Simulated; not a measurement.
The numbers below are computed, except where a source is named.
Problem. The protactinium ion Pa62+, [Ar] 3d10 4s1. Code: a radial shooting solver on a logarithmic mesh with Libxc functionals. Model: non-relativistic Kohn-Sham, PBE, spin-polarised, spherical densities, point nucleus. Every spin shell is full or empty, so the densities are truly spherical. Functionals are evaluated on that one density, not self-consistently. Rank these exchange functionals by their error against the exact value of the orbitals, and give that value: LDA, B88, RPBE, PW91, OPTX, WC, SOGGA, B86b, G96, APBE, TPSS, revTPSS, Tao-Mo, TASK.

Solution. Exact: -280.697 hartree. From best to worst, with 100 (|E| - |E exact|)/|E exact| (equal figures are ties): APBE +0.11, B88 -0.14, B86b -0.20, G96 +0.22, PW91 -0.23, RPBE -0.36, TPSS -0.51, Tao-Mo -1.02, WC -1.11, revTPSS -1.12, OPTX +1.22, TASK -2.03, SOGGA -2.51, LDA -5.22.

Run time: the run behind this took 0.22 s (wall time) on one thread (processor not recorded).
